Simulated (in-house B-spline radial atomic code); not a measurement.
Orbital energies and mean radii along the 50-electron series, configuration [Kr] 4d10 4f4. The effective charge is n√(-2ε), a non-relativistic measure. Computed with an all-electron radial atomic-structure program (B-spline basis): Dirac-Hartree-Fock, average of the configuration, finite nuclei.

```csv
ion,Z,energy of 4d5/2 (Eh),mean radius of 4d5/2 (bohr),energy of 3d5/2 (Eh),mean radius of 3d5/2 (bohr),effective charge of 4d5/2
Hf22+,72,-30.258,0.49267,-86.444,0.19009,31.117
Ta23+,73,-32.36,0.48081,-90.856,0.18671,32.18
W24+,74,-34.527,0.46952,-95.38,0.18344,33.24
Re25+,75,-36.759,0.45876,-100.02,0.18028,34.297
Os26+,76,-39.055,0.44849,-104.77,0.17723,35.352
Ir27+,77,-41.415,0.43868,-109.63,0.17428,36.404
Pt28+,78,-43.84,0.42929,-114.6,0.17142,37.455
Au29+,79,-46.328,0.42031,-119.68,0.16865,38.503
Hg30+,80,-48.881,0.41169,-124.88,0.16597,39.55
Tl31+,81,-51.498,0.40343,-130.18,0.16337,40.595
Pb32+,82,-54.179,0.3955,-135.6,0.16085,41.638
Bi33+,83,-56.923,0.38787,-141.13,0.1584,42.68
Po34+,84,-59.732,0.38054,-146.77,0.15602,43.72
At35+,85,-62.605,0.37348,-152.52,0.15371,44.759
Rn36+,86,-65.541,0.36668,-158.38,0.15147,45.797
Fr37+,87,-68.542,0.36012,-164.35,0.14929,46.833
Ra38+,88,-71.606,0.3538,-170.43,0.14717,47.868
Ac39+,89,-74.734,0.34769,-176.62,0.14511,48.903
Th40+,90,-77.926,0.34179,-182.93,0.1431,49.936
Pa41+,91,-81.182,0.33609,-189.34,0.14115,50.969
U42+,92,-84.502,0.33057,-195.86,0.13925,52.001
```

**Question.** How does the screening of 4d5/2 change?

**Answer.** Z less the effective charge goes from 40.88 at Z = 72 to 40.00 at Z = 92; as the effective charge is taken from the energy by the non-relativistic formula, relativistic binding enters this too.

Timing: 21 timed runs behind this needed 0.58 to 2 s of wall time each (median 0.91 s), on one thread (processor not recorded).
